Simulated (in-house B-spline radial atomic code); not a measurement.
Ionisation energies along the 15-electron series, configuration [Ne] 3s2 3p3, as differences of self-consistent energies. Dirac energy differences include first-order Breit, QED and recoil terms. NIST's values go from ground level to ground level; the uncertainty of those that are theory runs from under 0.1 % in few-electron ions to several per cent in heavy many-electron ones. Computed with a B-spline radial code for spherical atoms: Dirac-Hartree-Fock, average of the configuration, finite nuclei.

```tsv
ion	configuration after	ionisation energy (eV)	IE/(q+1)² (eV)	Breit and QED recoil part (eV)	tabulated value (eV)	tabulated kind	computed minus tabulated (eV)
Am80+	[Ne] 3s2 3p2	11414.9	1.7398	-19.861	11000	tabulated theory	415
Cm81+	[Ne] 3s2 3p2	11709.8	1.7415	-20.687	11270	tabulated theory	440
Bk82+	[Ne] 3s2 3p2	12009.5	1.7433	-21.542	11550	tabulated theory	459
Cf83+	[Ne] 3s2 3p2	12314.0	1.7452	-22.427	11820	tabulated theory	494
Es84+	[Ne] 3s2 3p2	?	?	?	?	tabulated theory	?
Fm85+	[Ne] 3s2 3p2	?	?	?	?	tabulated theory	?
Md86+	[Ne] 3s2 3p2	?	?	?	?	tabulated theory	?
No87+	[Ne] 3s2 3p2	13581.8	1.7538	-26.287	12980	tabulated theory	602
Lr88+	[Ne] 3s2 3p2	13911.7	1.7563	-27.339	13300	tabulated theory	612
Rf89+	[Ne] 3s2 3p2	14246.9	1.7589	-28.427	13600	tabulated theory	647
Db90+	[Ne] 3s2 3p2	14587.6	1.7616	-29.554	13900	tabulated theory	688
Sg91+	[Ne] 3s2 3p2	14933.9	1.7644	-30.721	14200	tabulated theory	734
```

Fill in the row of Es84+.

ionisation energy (eV): 12623.3; IE/(q+1)² (eV): 1.7472; Breit and QED recoil part (eV): -23.343; tabulated value (eV): 12110; computed minus tabulated (eV): 513.

Fill in the row of Fm85+.

ionisation energy (eV): 12937.7; IE/(q+1)² (eV): 1.7493; Breit and QED recoil part (eV): -24.291; tabulated value (eV): 12390; computed minus tabulated (eV): 548.

Fill in the row of Md86+.

ionisation energy (eV): 13257.2; IE/(q+1)² (eV): 1.7515; Breit and QED recoil part (eV): -25.272; tabulated value (eV): 12680; computed minus tabulated (eV): 577.

Where a p, d or f electron is removed, the computed value is a mean over both j, so part of the spin-orbit splitting enters the gap to the tabulated one, beside averaging over terms, missing correlation and the tabulated value's own uncertainty.

Run times: 24 timed runs behind this needed 0.18 to 0.76 s of wall time each (median 0.44 s), on one thread (processor not recorded).
